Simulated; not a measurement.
Harmonic frequencies (cm⁻¹) at PBE0-D4/def2-TZVP from the program: 52, 110, 153, 203, 393, 417, 496, 619, 680, 715, 746, 845, 851, 885, 913, 928, 953, 1277, 1452, 1452, 2195, 2206, 2209, 2219, 3055, 3142, 3143.

Each molecule was computed in one conformer, which needn't be the lowest.

**Question.** Which molecule is it?
A. `F[SiH2][CH2][GeH3]`
B. `O[SiH](F)[O][GeH3]`
C. `C[SiH2][SiH2]F`
D. `[OH][GeH2][SiH](O)Cl`

**Answer.** C.

Wall times of runs on species here: PBE0-D4/def2-TZVP vibrational analysis (4 runs), 95 s to 2.5 min each. They ran on 4 threads of AMD EPYC 7B13 or Intel Xeon Platinum 8581C (where recorded). Some shared hosts; development build.
